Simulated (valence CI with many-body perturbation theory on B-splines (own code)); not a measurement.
Results of a calculation; reference values are marked as such.
## Level structure of Cn62+

Level of theory: configuration interaction combined with many-body perturbation theory (CI+MBPT): four valence electrons over a frozen Dirac-Fock core [Kr] 4d10, radial functions for each j: 7 s, 7 p, 7 d, 7 f, 4 g, 2 h, with the one-electron correlation potential Σ1, the two-electron term Σ2, the three-electron term Σ3, Breit, model QED; selected CI, second order for the rest, scaled by the run's own slope (own B-spline code, finite nucleus).

No measured spectrum was set against this ion. As an estimate, large intervals hold to a few tenths of a per cent, small ones and those within an open d or f shell to about a per cent. The list stops below the first excitations out of the core. The start configuration was taken from a lighter ion of the sequence.

Levels 46 to 90 of 107, with energies above the lowest level, (4f5/2^4) J=4. "Leading %" is the weight of the configuration and term that name the level; weights of strongly mixed levels are sums over their largest components and can fall short. In the jj column 3d3/2^4 stands for four electrons in 3d with j = 3/2.

```csv
No.,Configuration,Term,J,E (cm⁻¹),Leading %,Second component,g,Leading jj
46,4f⁴,⁵D,2,835040,55,15 % 4f⁴ ¹D,1.281,4f5/2^2 4f7/2^2 (97 %)
47,4f⁴,³H,5,839780,32,20 % 4f⁴ ³G,1.103,4f5/2^2 4f7/2^2 (93 %)
48,4f⁴,³G,4,842170,51,26 % 4f⁴ ³H,0.981,4f5/2^2 4f7/2^2 (98 %)
49,4f⁴,³F,3,842340,46,25 % 4f⁴ ³G,1.076,4f5/2^2 4f7/2^2 (96 %)
50,4f⁴,¹L,8,848780,54,43 % 4f⁴ ³K,1.040,4f5/2^2 4f7/2^2 (99 %)
51,4f⁴,³G,3,849210,34,19 % 4f⁴ ¹F,1.043,4f5/2^2 4f7/2^2 (96 %)
52,4f⁴,⁵D,0,863390,58,29 % 4f⁴ ¹S,,4f5/2^2 4f7/2^2 (97 %)
53,4f⁴,³K,7,864460,53,43 % 4f⁴ ³I,1.061,4f5/2^2 4f7/2^2 (99 %)
54,4f⁴,³H,5,892950,41,25 % 4f⁴ ³I,0.995,4f5/2^2 4f7/2^2 (95 %)
55,4f⁴,¹I,6,898740,50,29 % 4f⁴ ³I,1.022,4f5/2^2 4f7/2^2 (97 %)
56,4f⁴,³G,3,900350,42,26 % 4f⁴ ³D,1.003,4f5/2^2 4f7/2^2 (97 %)
57,4f⁴,³G,4,909670,30,27 % 4f⁴ ³F,1.034,4f5/2^2 4f7/2^2 (96 %)
58,4f⁴,³P,2,911940,33,27 % 4f⁴ ³F,1.094,4f5/2^2 4f7/2^2 (95 %)
59,4f⁴,³P,1,930830,45,41 % 4f⁴ ³D,1.071,4f5/2^2 4f7/2^2 (96 %)
60,4f⁴,³H,4,970100,46,20 % 4f⁴ ¹G,0.960,4f5/2^2 4f7/2^2 (92 %)
61,4f⁴,³F,2,985140,54,31 % 4f⁴ ³P,0.985,4f5/2^2 4f7/2^2 (93 %)
62,4f⁴,³H,6,1000300,67,18 % 4f⁴ ¹I,1.127,4f5/2^2 4f7/2^2 (94 %)
63,4f⁴,⁵I,7,1026900,45,44 % 4f⁴ ³K,1.070,4f5/2 4f7/2^3 (98 %)
64,4f⁴,¹G,4,1038800,43,31 % 4f⁴ ³F,1.079,4f5/2^2 4f7/2^2 (89 %)
65,4f⁴,⁵I,8,1047000,47,24 % 4f⁴ ¹L,1.090,4f5/2 4f7/2^3 (97 %)
66,4f⁴,³L,9,1092500,74,26 % 4f⁴ ³M,1.074,4f5/2 4f7/2^3 (100 %)
67,4f⁴,³G,4,1095600,37,26 % 4f⁴ ³H,1.037,4f5/2 4f7/2^3 (95 %)
68,4f⁴,⁵F,5,1096300,27,22 % 4f⁴ ³I,1.108,4f5/2 4f7/2^3 (98 %)
69,4f⁴,³D,1,1101700,56,27 % 4f⁴ ³P,0.687,4f5/2 4f7/2^3 (100 %)
70,4f⁴,³F,3,1103900,38,36 % 4f⁴ ³D,1.190,4f5/2 4f7/2^3 (99 %)
71,4f⁴,³F,2,1104400,32,31 % 4f⁴ ³P,1.267,4f5/2 4f7/2^3 (90 %)
72,4f⁴,³H,6,1106100,60,13 % 4f⁴ ³I,1.127,4f5/2 4f7/2^3 (93 %)
73,4f⁴,¹D,2,1129100,36,27 % 4f⁴ ³D,1.098,4f5/2^2 4f7/2^2 (70 %)
74,4f⁴,³I,7,1129500,52,34 % 4f⁴ ¹K,1.057,4f5/2 4f7/2^3 (99 %)
75,4f⁴,³M,10,1133100,60,40 % 4f⁴ ¹N,1.050,4f5/2 4f7/2^3 (99 %)
76,4f⁴,¹G,4,1146600,43,21 % 4f⁴ ³F,1.073,4f5/2 4f7/2^3 (97 %)
77,4f⁴,³H,5,1153500,31,24 % 4f⁴ ⁵G,1.145,4f5/2 4f7/2^3 (95 %)
78,4f⁴,³F,3,1156900,40,35 % 4f⁴ ³G,0.951,4f5/2 4f7/2^3 (97 %)
79,4f⁴,³H,6,1162500,28,26 % 4f⁴ ¹I,1.057,4f5/2 4f7/2^3 (98 %)
80,4f⁴,³G,5,1168300,49,30 % 4f⁴ ³H,1.080,4f5/2 4f7/2^3 (96 %)
81,4f⁴,¹I,6,1169900,34,28 % 4f⁴ ³H,1.082,4f5/2 4f7/2^3 (96 %)
82,4f⁴,³H,4,1177900,30,28 % 4f⁴ ¹G,1.073,4f5/2 4f7/2^3 (97 %)
83,4f⁴,¹D,2,1179400,58,18 % 4f⁴ ³F,0.974,4f5/2 4f7/2^3 (86 %)
84,4f⁴,³F,3,1188500,40,29 % 4f⁴ ⁵D,1.175,4f5/2 4f7/2^3 (98 %)
85,4f⁴,³K,8,1197500,50,44 % 4f⁴ ¹L,1.051,4f5/2 4f7/2^3 (99 %)
86,4f⁴,³P,0,1202300,64,36 % 4f⁴ ¹S,,4f5/2^2 4f7/2^2 (73 %)
87,4f⁴,³I,7,1216500,54,31 % 4f⁴ ³K,1.073,4f5/2 4f7/2^3 (99 %)
88,4f⁴,³H,4,1235200,46,32 % 4f⁴ ³F,0.998,4f5/2 4f7/2^3 (90 %)
89,4f⁴,³F,2,1250100,47,33 % 4f⁴ ³P,1.025,4f5/2 4f7/2^3 (96 %)
90,4f⁴,³D,1,1252100,42,34 % 4f⁴ ³P,1.062,4f5/2 4f7/2^3 (97 %)
```

Where two levels of one J and parity lie close, their mixing, g and order are uncertain.

The calculation behind this needed 92 s of wall time on one thread of Intel Xeon at 2.3 GHz. The host was shared, so the time is rough.
